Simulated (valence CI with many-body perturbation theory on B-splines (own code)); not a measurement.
**Rn13+: magnetic and hyperfine properties of the levels**

Computed by valence CI with perturbative core correlation (CI+MBPT): five valence electrons over a frozen Dirac-Fock core [Xe] 4f14, radial functions for each j: 7 s, 7 p, 8 d, 6 f, 4 g, 1 h, with the one-electron correlation potential Σ1 (screened to all orders), the two-electron term Σ2, the three-electron term Σ3, Breit, model QED; selected single and double excitations, second order for the rest (own B-spline code, finite nucleus).

No measured spectrum was set against this ion. As an estimate, terms of the open shell hold to 2 to 4 % of their energy, and close levels can change places. Among the levels kept, up to 340 cm⁻¹ of a level comes from second order outside the variational space, and about a tenth of that is noise between levels of different J, which matters for small intervals. The list stops below the first excitations out of the core. Only levels of the ground parity were solved; by the run's estimate the other parity begins above the list, which can be wrong where configurations are misplaced.

A/g_I is the dipole constant over the nuclear g factor μ/I (μ in nuclear magnetons, uniformly magnetised nucleus), B/Q the quadrupole constant per barn. Both hold the static response of the core; the bare values leave it out. Large factors of s and p1/2 electrons are usually good to 5 to 10 %; those of open d and f shells near neutrality can be off by tens of per cent, and small factors of p3/2, d and f electrons come from cancelling terms and can be off by a factor of two or in sign, in half-filled shells by more. B is blank for J = 1/2, where it vanishes, and for nearly pure S terms. Energies count from the lowest level.

Levels are named by their leading jj configuration (3d3/2^4 stands for four electrons in 3d with j = 3/2), which in mixed levels can hold well under half, so a name can repeat and another be missing. Letters in brackets count levels of one name in rising energy.

| Level | E (cm⁻¹) | g | A/g_I (MHz) | A/g_I bare | B/Q (MHz/b) | B/Q bare |
| --- | --- | --- | --- | --- | --- | --- |
| (5d3/2^4 5d5/2) J=5/2 | 0 | 1.550 | -760 | 1570 | 3090 | 2610 |
| (5d3/2^3 5d5/2^2) J=5/2 [a] | 29176 | 1.257 | 719 | 1600 | 2860 | 2490 |
| (5d3/2^3 5d5/2^2) J=7/2 [a] | 46282 | 1.154 | 2180 | 2790 | 5710 | 5100 |
| (5d3/2^3 5d5/2^2) J=3/2 [a] | 47937 | 1.240 | 2220 | 3390 | 4510 | 4020 |
| (5d3/2^3 5d5/2^2) J=11/2 | 50019 | 1.142 | 2840 | 3550 | -505 | -604 |
| (5d3/2^3 5d5/2^2) J=9/2 | 54400 | 1.155 | 2470 | 3170 | 5190 | 4590 |
| (5d3/2^3 5d5/2^2) J=5/2 [b] | 56404 | 1.137 | 2560 | 3170 | 750 | 732 |
| (5d3/2^3 5d5/2^2) J=1/2 | 59306 | 1.792 | -4260 | -1400 |  |  |
| (5d3/2^3 5d5/2^2) J=7/2 [b] | 65632 | 1.109 | 3190 | 3790 | -5160 | -4600 |
| (5d3/2^2 5d5/2^3) J=5/2 [a] | 75717 | 1.233 | 899 | 1670 | 156 | 106 |
| (5d3/2^3 5d5/2^2) J=3/2 [b] | 81214 | 0.785 | 6720 | 6220 | -4790 | -4280 |
| (5d3/2^2 5d5/2^3) J=7/2 [a] | 83687 | 1.218 | 1600 | 2470 | -1090 | -981 |
| (5d3/2^2 5d5/2^3) J=11/2 | 86369 | 1.072 | 3210 | 3580 | 181 | 161 |
| (5d3/2^2 5d5/2^3) J=9/2 [a] | 89037 | 1.149 | 2420 | 3060 | -987 | -889 |
| (5d3/2^2 5d5/2^3) J=1/2 [a] | 90663 | 0.649 | 9330 | 8650 |  |  |
| (5d3/2^2 5d5/2^3) J=3/2 [a] | 94435 | 1.202 | 2110 | 3000 | 224 | 173 |
| (5d3/2^2 5d5/2^3) J=13/2 | 94663 | 1.076 | 3370 | 3800 | -7.34 | -2.26 |
| (5d3/2^2 5d5/2^3) J=5/2 [b] | 96719 | 1.013 | 3930 | 4110 | -1180 | -1000 |
| (5d3/2^2 5d5/2^3) J=9/2 [b] | 105720 | 1.111 | 2900 | 3430 | 426 | 393 |
| (5d3/2^2 5d5/2^3) J=7/2 [b] | 107770 | 0.993 | 4440 | 4630 | -263 | -197 |
| (5d3/2^2 5d5/2^3) J=5/2 [c] | 109290 | 1.040 | 3680 | 3960 | 1130 | 962 |
| (5d3/2^2 5d5/2^3) J=3/2 [b] | 113600 | 0.825 | 6200 | 5800 | 538 | 515 |
| (5d3/2^2 5d5/2^3) J=1/2 [b] | 118330 | 1.847 | -4730 | -1630 |  |  |
| (5d3/2^2 5d5/2^3) J=7/2 [c] | 118860 | 1.057 | 3760 | 4180 | 654 | 567 |
| (5d3/2 5d5/2^4) J=5/2 [a] | 128050 | 1.241 | 892 | 1720 | -2740 | -2430 |
| (5d3/2^2 5d5/2^3) J=9/2 [c] | 129230 | 1.105 | 2970 | 3480 | 3330 | 3090 |
| (5d3/2 5d5/2^4) J=7/2 [a] | 139660 | 1.195 | 1850 | 2630 | -7200 | -6440 |
| (5d3/2 5d5/2^4) J=11/2 | 144000 | 1.070 | 3310 | 3700 | 318 | 449 |
| (5d3/2 5d5/2^4) J=3/2 [a] | 144480 | 0.916 | 4220 | 3850 | -4660 | -4180 |
| (5d3/2^2 5d5/2^3) J=5/2 [d] | 149820 | 1.136 | 2340 | 2890 | 3100 | 2860 |
| (5d3/2^2 5d5/2^3) J=3/2 [c] | 151190 | 1.210 | 2080 | 3030 | -2870 | -2570 |
| (5d3/2 5d5/2^4) J=9/2 | 154280 | 1.113 | 2780 | 3280 | -7940 | -7120 |
| (5d3/2 5d5/2^4) J=5/2 [b] | 159980 | 1.112 | 2700 | 3190 | -92.5 | -68.2 |
| (5d3/2 5d5/2^4) J=7/2 [b] | 163230 | 0.982 | 4210 | 4270 | 7350 | 6570 |
| (5d3/2 5d5/2^4) J=1/2 | 176480 | 1.044 | 72.8 | -580 |  |  |
| (5d3/2 5d5/2^4) J=3/2 [b] | 196620 | 0.881 | 6210 | 6140 | 7070 | 6360 |
| (5d5/2^5) J=5/2 | 200340 | 1.161 | 2000 | 2600 | -7120 | -6340 |
| (5d3/2^4 6s) J=1/2 | 468300 | 2.497 | 171000 | 161000 |  |  |

Cost: the run behind this took 8.2 min of wall time on one thread of Arm Neoverse V2. The host was shared with other jobs.
